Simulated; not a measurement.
Computed with an electronic-structure code on PBE0-D4/def2-TZVP structures; ΔE is electronic, products minus reactants. CCSD(T)/CBS is the MP2 limit (def2-TZVPP, def2-QZVPP) plus CCSD(T) − MP2 in def2-TZVPP, frozen cores. DFT in def2-TZVPP. Each species was taken in one conformer, which may not be the lowest.

Reaction (ligand exchange at the Si–C bond): `NC(N)(N)[SiH3]` + `BN[SiH2]Cl` → `BN([SiH3])[SiH2]Cl` + `NC(N)N`

`NC(N)(N)[SiH3]`:

```xyz
14

N    -1.033   -0.953   -0.849
C    -0.116   -0.337    0.080
N     1.022   -1.241    0.175
N    -0.679   -0.239    1.429
Si    0.412    1.370   -0.619
H    -1.360   -1.822   -0.433
H    -1.845   -0.366   -0.997
H     1.311   -1.505   -0.759
H     1.811   -0.812    0.643
H     0.048   -0.181    2.131
H    -1.270    0.579    1.528
H     1.054    1.258   -1.956
H     1.396    1.947    0.340
H    -0.751    2.303   -0.713
```

`BN[SiH2]Cl`:

Z-matrix (Å, degrees):
```
Si
N 1 1.730
Cl 1 2.055 2 111.1
H 1 1.480 2 110.0 3 117.1
H 1 1.475 2 108.1 3 -119.1
B 2 1.403 1 125.7 3 106.7
H 2 1.011 1 117.1 3 -71.9
H 6 1.197 2 118.7 1 0.6
H 6 1.196 2 119.6 1 -179.7
```

`BN([SiH3])[SiH2]Cl`:

Z-matrix (Å, degrees):
```
Si
N 1 1.762
H 1 1.482 2 109.6
H 1 1.485 2 107.5 3 -119.5
H 1 1.482 2 110.3 3 121.0
Si 2 1.734 1 121.2 3 126.2
B 2 1.412 1 117.6 3 -55.9
Cl 6 2.055 2 109.9 1 66.7
H 6 1.476 2 109.3 1 -174.2
H 6 1.479 2 110.1 1 -50.2
H 7 1.198 2 120.3 1 -178.1
H 7 1.201 2 119.0 1 2.1
```

`NC(N)N`:

Cartesian coordinates in Å:
```
N -1.073 0.597 -0.647
C -0.288 -0.222 0.255
N 0.494 -1.215 -0.454
N 0.530 0.580 1.145
H -0.460 1.174 -1.215
H -1.598 0.003 -1.279
H -0.998 -0.769 0.885
H 1.059 -1.740 0.205
H 1.130 -0.759 -1.101
H -0.044 1.287 1.591
H 1.248 1.063 0.615
```

| level | ΔE (kJ/mol) |
| --- | --- |
| PBE-D4 | -58.0 |
| r2SCAN-D4 | -67.1 |
| B2PLYP | -73.3 |
| CCSD/def2-TZVPP | -78.4 |
| CCSD(T)/def2-TZVPP | -75.5 |
| HF/def2-QZVPP | -92.7 |
| MP2/CBS(def2) | -75.9 |
| CCSD/CBS(def2) | -76.9 |

**Question.** What does CCSD(T)/CBS give? (Best estimate.)

**Answer.** Computed: -74.0 kJ/mol. The listed levels differ from it by 16.0, 6.9, 0.7, -4.4, -1.5, -18.7, -1.9, -2.9 kJ/mol.

Largest T1 diagnostic among the species: 0.012.

From PBE to PBE0 (25 % exact exchange), in def2-TZVPP and without D4, ΔE moves by −8.8 kJ/mol. In def2-TZVPP, CCSD(T) changes the Hartree–Fock value by +16.2 kJ/mol (the triples alone add +2.9 kJ/mol) and MP2 changes it by +14.2 kJ/mol.

CCSD(T)/CBS has its own doubt, a few kJ/mol and more with outer-core shells, so smaller differences from it don't rank the levels.

Wall-clock times of runs on species here (9 to 14 atoms): PBE-D4/def2-TZVPP single point (4 runs), 1.6 to 3.4 s each; PBE0-D4/def2-TZVPP single point (4 runs), 1.8 to 5.5 s each; r2SCAN-D4/def2-TZVPP single point (4 runs), 2.7 to 6.5 s each; PBE0-D4/def2-TZVP relaxation (4 runs), 15 to 76 s each; PBE0-D4/def2-TZVP vibrational analysis (3 runs), 60 s to 2.8 min each; CCSD(T)/def2-TZVPP single point (4 runs), 32 s to 3.3 min each. They ran on 2 to 4 threads of various AMD EPYC, Arm Neoverse and Intel Xeon processors (where recorded). Some hosts were shared, and the program was a development build.
